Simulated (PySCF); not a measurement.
The 33-electron isoelectronic series, spin-free X2C

Calculated with PySCF 2.14 from differences of total energies of unrestricted determinants, without spin-orbit coupling. Each ion has its own even-tempered basis scaled to its charge (20s14p9d5f4g for the first); frozen: [Ne]. Ionisation energies in eV, correlation energies of the ion in mhartree.

```
    ion           configuration     UHF     LDA     PBE    PBE0  r2SCAN  MP2 (outer shells)  E_corr MP2  NIST (with spin-orbit, Breit and QED)
Sb(18+)  [Ar] 3d10 4s2 4p3 (4S)  517.13  518.21  517.92  518.07  518.48              518.21     -1060.3                            510 ± 3 (t)
Xe(21+)  [Ar] 3d10 4s2 4p3 (4S)  659.32     n/a     n/a     n/a     n/a              660.43         n/a                            650 ± 4 (t)
 W(41+)  [Ar] 3d10 4s2 4p3 (4S)  2030.3  2031.6  2031.0  2031.2  2031.9              2031.6     -1113.1                         1994.8 ± 2 (s)
Tl(48+)  [Ar] 3d10 4s2 4p3 (4S)  2690.4  2691.6  2691.1  2691.3  2692.1              2691.6     -1122.8                           2635 ± 4 (t)
Rn(53+)  [Ar] 3d10 4s2 4p3 (4S)  3221.9     n/a     n/a     n/a     n/a              3223.2         n/a                           3149 ± 5 (t)
 U(59+)  [Ar] 3d10 4s2 4p3 (4S)  3928.2  3929.4  3928.8  3929.0  3930.0              3929.5     -1140.5                           3827 ± 7 (t)
Pu(61+)  [Ar] 3d10 4s2 4p3 (4S)  4181.0  4182.1  4181.5  4181.8  4182.8              4182.2     -1141.7                          4068 ± 12 (t)
Cm(63+)  [Ar] 3d10 4s2 4p3 (4S)  4442.1  4443.2  4442.6  4442.9  4443.9              4443.4     -1147.2                          4317 ± 19 (t)
Fm(67+)  [Ar] 3d10 4s2 4p3 (4S)  4990.0  4991.0  4990.4  4990.7  4991.8              4991.3     -1152.9                          4840 ± 40 (t)
No(69+)  [Ar] 3d10 4s2 4p3 (4S)  5277.7  5278.6  5278.1  5278.4  5279.5              5279.0     -1157.2                          5110 ± 50 (t)
Rf(71+)  [Ar] 3d10 4s2 4p3 (4S)  5575.2  5576.1  5575.5  5575.8  5577.0              5576.5     -1161.8                          5390 ± 60 (t)
Sg(73+)  [Ar] 3d10 4s2 4p3 (4S)  5882.0  5882.8  5882.3  5882.6  5883.8              5883.3     -1166.4                          5680 ± 90 (t)
Hs(75+)  [Ar] 3d10 4s2 4p3 (4S)  6198.2  6199.0  6198.5  6198.8  6200.0              6199.5     -1169.7                         5980 ± 100 (t)
Ds(77+)  [Ar] 3d10 4s2 4p3 (4S)  6523.7  6524.4  6523.9  6524.2  6525.5              6525.0     -1173.9                         6280 ± 120 (t)
```

Q: Interpolate the row of Cf(65+).

A: configuration [Ar] 3d10 4s2 4p3 (4S); UHF 4710.7; LDA 4711.7; PBE 4711.2; PBE0 4711.4; r2SCAN 4712.5; MP2 (outer shells) 4712.0; E_corr MP2 -1149.0; NIST (with spin-orbit, Breit and QED) 4570 ± 30 (t).

Each ion has its own basis, so a series isn't perfectly smooth.

NIST values marked (s) are semi-empirical, (t) theoretical. Open shells are high-spin determinants of the terms that Hund's rules give; for the heavier ions, far from LS coupling, these are not the ground levels.

Spin-orbit coupling of the open shells is absent from the calculated values and included in NIST's; it grows fast with Z.
